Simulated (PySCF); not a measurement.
C (SMILES [C-]), charge -1, quartet; HF/6-31G*, IEF-PCM(toluene) (PySCF).

Here is a job for PySCF.
```python
from pyscf import gto, scf, solvent

mol = gto.Mole()
mol.atom = '''
    C     0.000000    0.000000    0.000000
'''
mol.basis = '6-31g*'
mol.charge = -1
mol.spin = 3
mol.verbose = 4
mol.build()

mf = scf.UHF(mol)
mf = mf.PCM()
mf.with_solvent.method = 'IEF-PCM'
mf.with_solvent.eps = 2.3741
mf.with_solvent.vdw_scale = 1.0
mf.kernel()
```

Q: Predict the main parts of the log of this PySCF run.

A: 
```
PySCF version 2.14.0

[INPUT] verbose = 4
[INPUT] num. atoms = 1
[INPUT] num. electrons = 7
[INPUT] charge = -1
[INPUT] spin (= nelec alpha-beta = 2S) = 3
[INPUT] symmetry False subgroup None
[INPUT] Mole.unit = angstrom
[INPUT] Symbol           X                Y                Z      unit          X                Y                Z       unit  Magmom
[INPUT]  1 C      0.000000000000   0.000000000000   0.000000000000 AA    0.000000000000   0.000000000000   0.000000000000 Bohr   0.0

nuclear repulsion = 0
number of shells = 6
number of NR pGTOs = 27
number of NR cGTOs = 14
basis = 6-31g*
ecp = {}

******** <class 'pyscf.solvent._attach_solvent.PCMUHF'> ********
method = PCMUHF
initial guess = minao
damping factor = 0
level_shift factor = 0
DIIS = <class 'pyscf.scf.diis.CDIIS'>
diis_start_cycle = 1
diis_space = 8
diis_damp = 0
SCF conv_tol = 1e-09
SCF conv_tol_grad = None
SCF max_cycles = 50
direct_scf = True
direct_scf_tol = 1e-13
number electrons alpha = 5  beta = 2
******** <class 'pyscf.solvent.pcm.PCM'> (In testing) ********

WARN: PCM is an experimental feature. It is still in testing.
Features and APIs may be changed in the future.

lebedev_order = 29 (302 grids per sphere)
eps = 2.3741
frozen = False
Set gradient conv threshold to 3.16228e-05
PCM E_diel = -3.6793748704792e-05
Solvent Energy = -3.6793748704792e-05
init E= -37.2760644949096

PCM E_diel = -0.0827920853937494
Solvent Energy = -0.0827920853937494
cycle= 1 E= -37.7353011631859  delta_E= -0.459  |g|= 0.0921  |ddm|= 0.874
PCM E_diel = -0.082681730634017
Solvent Energy = -0.082681730634017
cycle= 2 E= -37.7425418287002  delta_E= -0.00724  |g|= 0.0287  |ddm|= 0.167
PCM E_diel = -0.0828680800287083
Solvent Energy = -0.0828680800287083
cycle= 3 E= -37.7435777423428  delta_E= -0.00104  |g|= 0.00924  |ddm|= 0.0626
PCM E_diel = -0.0829005842773212
Solvent Energy = -0.0829005842773212
cycle= 4 E= -37.7436875433204  delta_E= -0.00011  |g|= 0.0019  |ddm|= 0.0275
PCM E_diel = -0.0829085834015178
Solvent Energy = -0.0829085834015178
cycle= 5 E= -37.7436918458514  delta_E= -4.3e-06  |g|= 0.000139  |ddm|= 0.00583
PCM E_diel = -0.082908884932474
Solvent Energy = -0.082908884932474
cycle= 6 E= -37.7436918651855  delta_E= -1.93e-08  |g|= 5.99e-07  |ddm|= 0.000402
PCM E_diel = -0.0829088910459404
Solvent Energy = -0.0829088910459404
cycle= 7 E= -37.7436918651858  delta_E= -3.55e-13  |g|= 1.36e-08  |ddm|= 1.32e-06
PCM E_diel = -0.0829088911415683
Solvent Energy = -0.0829088911415683
Extra cycle  E= -37.7436918651859  delta_E= -7.11e-15  |g|= 3.98e-09  |ddm|= 1.86e-08
converged SCF energy = -37.7436918651859  <S^2> = 3.7519759  2S+1 = 4.0009878
```
